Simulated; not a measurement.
Results of a calculation; reference values are marked as such.
Species: Li2+. Configuration: 1s1.

Level of theory: scalar-relativistic Kohn-Sham, PBEsol, spin-unpolarised, spherical densities, finite nucleus; Fermi nuclear charge, rms radius 2.444 fm; without spin polarisation the odd electron is poorly described (a radial shooting solver on a logarithmic mesh with Libxc functionals).

Energy parts (eV):
part                    energy
total                 -117.278
kinetic                116.762
electron-nucleus      -239.128
Hartree                 24.759
exchange-correlation   -19.671

Orbitals (lengths in bohr, moments of r in powers of bohr):
orbital  occ.  eigenvalue (eV)   <r^2>   <r^4>
1s          1         -98.0858  0.3593  0.3318

The highest occupied level is 1s at -98.086 eV. The density falls to 0.001 e/bohr^3 at r = 1.56 bohr. Summed over all electrons, <r^2> = 0.3593 bohr^2, which gives a Langevin (diamagnetic) susceptibility term of -0.285 x 10^-6 cm^3/mol. For comparison, the ionisation energy in NIST's Atomic Spectra Database is 122.45 eV (theoretical). In exact Kohn-Sham theory the highest level is minus the ionisation energy, but local and semilocal functionals leave it too shallow, through self-interaction and a potential that decays too fast; potentials with the right tail come closer.

The run behind this needed 0.03 s of wall time on one thread (processor not recorded).
